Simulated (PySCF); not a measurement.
Calculation: TPSSh-D3(BJ)/def2-TZVP // BP86-D3(BJ)/def2-SVP (PySCF). Gas-phase values, no solvent. One relaxed conformer stands for a flexible species; it need not be the lowest. 

Reference species: [W(OH)6] (neutral, multiplicity 1).

```json
{
  "coordination_number": "6",
  "mean_distance_from_the_central_atom_to_its_bonded_neighbours": "1.940 Å",
  "LUMO": "-3.18 eV",
  "HOMO–LUMO gap": "4.71 eV"
}
```

Changed species: [W(OH)(CH3)5] (5 of 6 OH replaced by CH3; the reference has 0 of 6 OH replaced by CH3).

### Question
Predict the effect on the coordination number, mean distance from the central atom to its bonded neighbours, LUMO and HOMO–LUMO gap.

### Answer
the coordination number is nearly the same; the mean distance from the central atom to its bonded neighbours goes up by 0.194 Å, to 2.134 Å; the LUMO rises by 0.75 eV, to -2.43 eV; the HOMO–LUMO gap drops by 0.59 eV, to 4.12 eV.
